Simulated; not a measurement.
Results of a calculation; reference values are marked as such.
Pd4+, configuration [Ar] 3d10 4s2 4p5.5 4d6 4f0.5 (fractional occupations, a model configuration). Level of theory: Dirac Kohn-Sham, XLYP, spin-unpolarised, spherical densities, finite nucleus; open shells are shared between the two j in proportion to 2j + 1; Fermi nuclear charge, rms radius 4.5318 fm (a radial shooting solver on a logarithmic mesh with Libxc functionals).

Normalised radial functions P(r) = r R(r) (large component), r in bohr:

r	4p1/2
0.003977	0.0119
0.005305	0.0186
0.007075	0.0292
0.009437	0.0457
0.01259	0.0712
0.01679	0.1091
0.02239	0.1627
0.02986	0.2329
0.03983	0.3136
0.05312	0.3853
0.07085	0.4097
0.0945	0.3325
0.126	0.1115
0.1681	-0.2295
0.2242	-0.5474
0.2991	-0.6082
0.3989	-0.2493
0.532	0.4171
0.7096	1.0024
0.9464	1.1415
1.262	0.8323
1.684	0.4024
2.245	0.1233
2.995	0.0215
3.994	0.0018
5.327	0.0001
7.106	0.0000
9.477	0.0000

4p1/2: eigenvalue -115.25 eV, 2 radial nodes at r = 0.140, 0.448 bohr, <r> = 0.987 bohr, 90 % of the charge inside 1.45 bohr.

Run time: the calculation behind this needed 0.17 s (wall time) on one thread (processor not recorded).
